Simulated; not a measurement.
Values are calculated unless marked as measured or tabulated.
Task: All-electron atom: Lr4+ in [Xe] 4f14 5d10 5f13 6s1.75 6p6 7p0.25 (fractional occupations, a model configuration). Level of theory: Dirac Kohn-Sham, PBE, spin-unpolarised, spherical densities, finite nucleus; open shells fill j = l - 1/2 first; Fermi nuclear charge, rms radius 5.95 fm (estimated from 0.836 A^(1/3) + 0.57 fm) (a radial shooting solver on a logarithmic mesh with Libxc functionals).

Spin-orbit splittings of the eigenvalues, e(l+1/2) - e(l-1/2), with zeta = 2 splitting/(2l+1) and mean radii in bohr:

shell  occ.  splitting (eV)  zeta (eV)  <r> j=l-1/2  <r> j=l+1/2
2p        6               ?          ?      0.03733      0.04918
3p        6            1619       1080       0.1149       0.1361
3d       10           303.5      121.4       0.1165       0.1225
4p        6           445.4      296.9       0.2620       0.3018
4d       10           77.61      31.05       0.2947       0.3058
4f       14           21.94      6.268       0.2872       0.2925
5p        6           118.4      78.94       0.5498       0.6324
5d       10           17.39      6.956       0.6853       0.7127
5f       13           2.812     0.8034       0.9371       0.9630
6p        6           20.21      13.47        1.266        1.502
7p     0.25           3.781      2.521        2.957        3.352

Estimate the 2p splitting.

Result: 6830 eV (zeta = 4553 eV).

Run time: the calculation behind this took 0.28 s (wall time) on one thread of Arm Neoverse N1. The host was shared with other jobs.
